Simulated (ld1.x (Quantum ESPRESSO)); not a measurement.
# Pseudopotential generation for Ni: PAW, LDA (PZ), scalar-relativistic.

The input file (ld1.x (Quantum ESPRESSO) 7.5):

```
&input
   title='Ni', zed=28., rel=1, dft='PZ', iswitch=3,
   config='[Ar] 3d8 4s0.5 4p0',
   nld=3, rlderiv=2.65, eminld=-4.0, emaxld=5.0, deld=0.02
 /
 &inputp
   pseudotype=3, lpaw=.true., tm=.true., lloc=-1, rcloc=1.45,
   nlcc=.true., rcore=1.75,
   which_augfun='PSQ', rmatch_augfun=1.20,
   file_pseudopw='Ni.UPF', file_wfcaegen='ae.wfc', file_wfcncgen='nc.wfc', file_beta='beta', file_chi='chi', file_wfcusgen='us.wfc'
 /
6
4S  1  0   0.50   0.00  1.50  1.70  0.0
4S  1  0   0.00  -0.20  1.50  1.70  0.0
4P  2  1   0.00   0.00  1.95  2.45  0.0
4P  2  1   0.00   0.10  1.95  2.45  0.0
3D  3  2   8.00   0.00  1.45  1.70  0.0
3D  3  2   0.00  -1.30  1.45  1.70  0.0
 &test
   configts(1)='3d8 4s0.5 4p0'
 /
```

Command:

```bash
ld1.x < Ni.in > Ni.out
```

Resulting log (shortened: banner, matrices, multipoles, cross overlaps and the repeated all-electron block are left out):

```
[... start of the log left out ...]
     Estimated PAW energy = -178.948857 Ryd

     ------------------- End of pseudopotential generation -------------------

     Computing logarithmic derivative in   2.64869

       Warning: n=1, l=0 expected 0 nodes, found 1
       Setting wfc to zero for this iteration
       (This warning will only be printed once per wavefunction)

       Zero norm: self consistency problem; state:  2 (l=  0, j=0.0)
       Zero norm: self consistency problem; state:  2 (l=  0, j=0.0)

       Warning: n=3, l=2 expected 0 nodes, found 1
       Setting wfc to zero for this iteration
       (This warning will only be printed once per wavefunction)

       Zero norm: self consistency problem; state:  2 (l=  0, j=0.0)
       Zero norm: self consistency problem; state:  2 (l=  0, j=0.0)
       Zero norm: self consistency problem; state:  2 (l=  0, j=0.0)
       Zero norm: self consistency problem; state:  2 (l=  0, j=0.0)
       Zero norm: self consistency problem; state:  2 (l=  0, j=0.0)
       Zero norm: self consistency problem; state:  2 (l=  0, j=0.0)
       Zero norm: self consistency problem; state:  2 (l=  0, j=0.0)
       Zero norm: self consistency problem; state:  2 (l=  0, j=0.0)
       Zero norm: self consistency problem; state:  2 (l=  0, j=0.0)
       Zero norm: self consistency problem; state:  2 (l=  0, j=0.0)

 %%%%%%%%%%%%%%%%%%%%%%%%%%%%%%%%%%%%%%%%%%%%%%%%%%%%%%%%%%%%%%%%%%%%%%%%%%%%%%
     Error in routine run_pseudo (1):
     Errors in PS-KS equation
 %%%%%%%%%%%%%%%%%%%%%%%%%%%%%%%%%%%%%%%%%%%%%%%%%%%%%%%%%%%%%%%%%%%%%%%%%%%%%%

     stopping ...
```

The run stopped because the pseudo-atom solver did not find the valence states with the expected number of nodes, which is the usual sign of a ghost state.

The run took about 0.54 s on one core of a shared server CPU.
